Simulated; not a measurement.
All-electron atom: the cadmium ion Cd17+ in [Ar] 3d10 4s1 4p2 (not the ground configuration). Calculated with a radial shooting solver on a logarithmic mesh with Libxc functionals: Dirac Kohn-Sham, HCTH/407, spin-unpolarised, spherical densities, finite nucleus; open shells fill j = l - 1/2 first; Fermi nuclear charge, rms radius 4.6087 fm.

Unscreened Slater integrals over Kohn-Sham orbitals (cm^-1). Large and small components are both included. Empty in this configuration: 4p3/2.

integral,value
"F0(4p1/2,4p1/2)",249540
"F0(4p1/2,4s1/2)",252110
"G1(4p1/2,4s1/2)",172180
"F0(4p1/2,3d5/2)",316630
"G3(4p1/2,3d5/2)",28808
"F0(4p1/2,3d3/2)",317160
"G1(4p1/2,3d3/2)",28950
"F0(4p1/2,4p3/2)",246930
"G2(4p1/2,4p3/2)",129940
"F0(4s1/2,4s1/2)",254860
"F0(4s1/2,3d5/2)",320860
"G2(4s1/2,3d5/2)",29568
"F0(4s1/2,3d3/2)",321370
"G2(4s1/2,3d3/2)",29340
"F0(4s1/2,4p3/2)",249410
"G1(4s1/2,4p3/2)",170010
"F0(3d5/2,3d5/2)",607000
"F2(3d5/2,3d5/2)",304450
"F4(3d5/2,3d5/2)",194690
"F0(3d5/2,3d3/2)",610070
"F2(3d5/2,3d3/2)",305560
"G2(3d5/2,3d3/2)",303810
"G4(3d5/2,3d3/2)",194250
"F0(3d5/2,4p3/2)",311210
"F2(3d5/2,4p3/2)",84910
"G1(3d5/2,4p3/2)",28095
"G3(3d5/2,4p3/2)",27890
"F0(3d3/2,3d3/2)",613190
"F2(3d3/2,3d3/2)",306740
"F0(3d3/2,4p3/2)",311720
"F2(3d3/2,4p3/2)",84304
"G1(3d3/2,4p3/2)",27996
"G3(3d3/2,4p3/2)",27675
"F0(4p3/2,4p3/2)",244440
"F2(4p3/2,4p3/2)",129040

The calculation behind this needed 0.1 s (wall time) on one thread (processor not recorded).
